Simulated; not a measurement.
The numbers below are computed, except where a source is named.
Tc3+, configuration [Kr] 4d4. Code: a radial shooting solver on a logarithmic mesh with Libxc functionals. Model: Dirac Kohn-Sham, PBE, spin-unpolarised, spherical densities, finite nucleus; open shells fill j = l - 1/2 first; Fermi nuclear charge, rms radius 4.4112 fm.

Spin-orbit splittings of the eigenvalues, e(l+1/2) - e(l-1/2), with zeta = 2 splitting/(2l+1) and mean radii in bohr:

shell,occ.,splitting (eV),zeta (eV),<r> j=l-1/2,<r> j=l+1/2
2p,6,118.3,78.84,0.1271,0.1318
3p,6,19.78,13.19,0.4090,0.4196
3d,10,3.803,1.521,0.3969,0.4004
4p,6,3.011,2.007,1.139,1.167
4d,4,0.3463,0.1385,1.513,1.525

Time and hardware: the run behind this took 0.1 s of wall time on one thread (processor not recorded).
